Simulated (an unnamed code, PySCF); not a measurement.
C₂H₅BiF₂, SMILES C[CH2][Bi]([F])[F]. Atoms are numbered in the order given.

```xyz
10

Bi     0.0801    -0.1992     0.4258
F     -0.8346    -1.4570    -0.8920
F      1.7436     0.1070    -0.7119
C     -0.9400     1.5928    -0.5073
C     -0.7918     1.5334    -2.0167
H     -0.4729     2.4896    -0.0671
H     -1.9928     1.5660    -0.1799
H     -1.2426     0.6121    -2.4145
H      0.2705     1.5287    -2.3021
H     -1.2781     2.3953    -2.5018
```
Charge 0, spin multiplicity 1.

The structure is a stationary point at PBE0-D3(BJ)/def2-SVP. The structure was generated by enumeration; whether it is a known compound was not checked. The def2 effective core potentials stand for the cores of Bi; spin–orbit coupling is left out. The values are those of a single conformer.

Two levels are set side by side: PBE-D3(BJ)/def2-SVP (unnamed code) and PBE0-D3(BJ)/def2-SVP (unnamed code). Each level has its own optimised geometry; the coordinates shown are those of the second. Frequencies come from the Hessian of PySCF at each geometry. Differences are taken from unrounded values.

| quantity | PBE0-D3(BJ) |
|---|---|
| mean bond length (Å) | 1.485 |
| bond Bi1–F2 (Å) | 2.038 |
| bond Bi1–F3 (Å) | 2.038 |
| bond Bi1–C4 (Å) | 2.263 |
| bond C4–C5 (Å) | 1.518 |
| bond C4–H6 (Å) | 1.103 |
| bond C4–H7 (Å) | 1.103 |
| bond C5–H8 (Å) | 1.100 |
| bond C5–H9 (Å) | 1.100 |
| bond C5–H10 (Å) | 1.102 |
| highest harmonic wavenumber (cm⁻¹) | 3168 |
| mean harmonic wavenumber (cm⁻¹) | 1250 |
| zero-point energy (kcal/mol) | 42.90 |

Question: What does PBE-D3(BJ) give, and how far is it from PBE0-D3(BJ)? (Estimate from the structure and the level; the computed values follow.)

Answer: 
```json
[
 {"quantity": "mean bond length (Å)", "PBE-D3(BJ)": "1.500", "PBE-D3(BJ) minus PBE0-D3(BJ)": "0.015"},
 {"quantity": "bond Bi1–F2 (Å)", "PBE-D3(BJ)": "2.064", "PBE-D3(BJ) minus PBE0-D3(BJ)": "0.025"},
 {"quantity": "bond Bi1–F3 (Å)", "PBE-D3(BJ)": "2.064", "PBE-D3(BJ) minus PBE0-D3(BJ)": "0.025"},
 {"quantity": "bond Bi1–C4 (Å)", "PBE-D3(BJ)": "2.297", "PBE-D3(BJ) minus PBE0-D3(BJ)": "0.033"},
 {"quantity": "bond C4–C5 (Å)", "PBE-D3(BJ)": "1.525", "PBE-D3(BJ) minus PBE0-D3(BJ)": "0.007"},
 {"quantity": "bond C4–H6 (Å)", "PBE-D3(BJ)": "1.111", "PBE-D3(BJ) minus PBE0-D3(BJ)": "0.008"},
 {"quantity": "bond C4–H7 (Å)", "PBE-D3(BJ)": "1.111", "PBE-D3(BJ) minus PBE0-D3(BJ)": "0.008"},
 {"quantity": "bond C5–H8 (Å)", "PBE-D3(BJ)": "1.108", "PBE-D3(BJ) minus PBE0-D3(BJ)": "0.008"},
 {"quantity": "bond C5–H9 (Å)", "PBE-D3(BJ)": "1.108", "PBE-D3(BJ) minus PBE0-D3(BJ)": "0.008"},
 {"quantity": "bond C5–H10 (Å)", "PBE-D3(BJ)": "1.111", "PBE-D3(BJ) minus PBE0-D3(BJ)": "0.008"},
 {"quantity": "highest harmonic wavenumber (cm⁻¹)", "PBE-D3(BJ)": "3074", "PBE-D3(BJ) minus PBE0-D3(BJ)": "-94"},
 {"quantity": "mean harmonic wavenumber (cm⁻¹)", "PBE-D3(BJ)": "1209", "PBE-D3(BJ) minus PBE0-D3(BJ)": "-42"},
 {"quantity": "zero-point energy (kcal/mol)", "PBE-D3(BJ)": "41.47", "PBE-D3(BJ) minus PBE0-D3(BJ)": "-1.43"}
]
```

Exact exchange shortens and stiffens bonds; PBE has none. Differences between two approximate levels are no errors against the true value.
